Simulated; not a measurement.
Gas-phase electronic energies from the program, PBE0-D4/def2-TZVP geometries. CBS: MP2 limit from def2 TZ/QZ plus the TZ coupled-cluster correction, frozen cores. DFT in def2-TZVPP. B3LYP here is the variant with VWN-RPA as its local correlation; programs differ in this. Each species was taken in one conformer, which may not be the lowest.

Reaction (redistribution): `NBO[SiH2]Cl` + `NCC1BC1` → `NBC1BC1` + `NCO[SiH2]Cl`

```tsv
level	ΔE (kJ/mol)	difference from CCSD(T)/CBS
PBE-D4	94.4	-13.6
r2SCAN-D4	100.7	-7.3
PBE0-D4	100.5	-7.5
B3LYP-D4	103.0	-5.0
ωB97X-V	102.7	-5.3
ωB97M-V	104.1	-3.9
B2PLYP	105.1	-2.9
PBE	93.9	-14.1
r2SCAN	100.6	-7.4
PBE0	100.1	-7.9
B3LYP	102.2	-5.8
HF/def2-TZVPP	114.5	6.5
MP2/def2-TZVPP	109.5	1.5
SCS-MP2/def2-TZVPP	109.5	1.5
CCSD/def2-TZVPP	109.2	1.2
CCSD(T)/def2-TZVPP	106.8	-1.2
HF/def2-QZVPP	115.4	7.4
MP2/def2-QZVPP	110.5	2.5
SCS-MP2/def2-QZVPP	110.7	2.7
HF/CBS(def2)	115.5	7.5
MP2/CBS(def2)	110.7	2.7
CCSD/CBS(def2)	110.4	2.4
CCSD(T)/CBS	108.0	0
```

Largest T1 diagnostic among the species: 0.012.

From PBE to PBE0 (25 % exact exchange), in def2-TZVPP and without D4, ΔE moves by +6.1 kJ/mol. In def2-TZVPP, CCSD(T) changes the Hartree–Fock value by −7.7 kJ/mol (the triples alone add −2.4 kJ/mol) and MP2 changes it by −5.0 kJ/mol.

CCSD(T)/CBS has its own doubt, a few kJ/mol and more with outer-core shells, so smaller differences from it don't rank the levels.

Wall-clock times of runs on species here (10 to 13 atoms): PBE-D4/def2-TZVPP single point (4 runs), 1.9 to 2.9 s each; r2SCAN-D4/def2-TZVPP single point (4 runs), 3.4 to 6 s each; MP2/def2-QZVPP single point (4 runs), 17 to 28 s each; PBE0-D4/def2-TZVP vibrational analysis (2 runs), 2.7 to 3.3 min each. They ran on 4 threads of Arm Neoverse V1 or Arm Neoverse V2 (where recorded). Some hosts were shared with other jobs. The program was a development build.
